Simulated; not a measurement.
**CH2BeCl: structure from calculated spectroscopic constants**

These gas-phase data were calculated for one isomer of CH2BeCl at PBE0-D3(BJ)/pcseg-1 (harmonic, unscaled wavenumbers; equilibrium rotational constants with average atomic masses):

```
rotational constants            : 307.4, 3.816, 3.769 GHz
all wavenumbers above 1500 cm⁻¹ : 3216, 3134
```

Candidates:

(1) `[Be][CH2]Cl`, a doublet
(2) `[CH2][Be][Cl]`, a doublet
(3) `[BeH][CH]Cl`, a doublet

Problem. Which candidate do the data belong to? Where the bands don't settle it, estimate the moments of inertia from typical bond lengths.

Solution. Candidate (2). 2 modes lie between 2750 and 3290 cm⁻¹, one for each C–H bond, while (3) has 1. The rotational constants decide the rest: (1) would give 33.36, 7.591, 6.432 GHz.

The same quantities for all candidates:

|  | rotational constants (GHz) | wavenumbers above 1500 cm⁻¹ | E above the lowest, PBE0-D3(BJ)/pcseg-1 (kcal/mol) |
| --- | --- | --- | --- |
| (1) | 33.36, 7.591, 6.432 | 3161, 3091 | 51.9 |
| (2) | 307.4, 3.816, 3.769 | 3216, 3134 | 0.0 |
| (3) | 49.59, 6.213, 5.521 | 3185, 2203 | 54.0 |

Harmonic stretches to hydrogen usually lie a few per cent above observed fundamentals. Open shells are spin-unrestricted. Programs: an electronic-structure code.

Timing: 6 timed runs behind this (inputs of 5 atoms) needed 19 to 53 s of wall time each (median 37 s), on one thread of Arm Neoverse N1. Launch command: `dft run input.yaml --threads 1 --pin off --max-ram 2610MiB --events-out events.jsonl --progress --plain --runs-dir runs`. The hosts were shared, so the times are rough. The program was a development build.
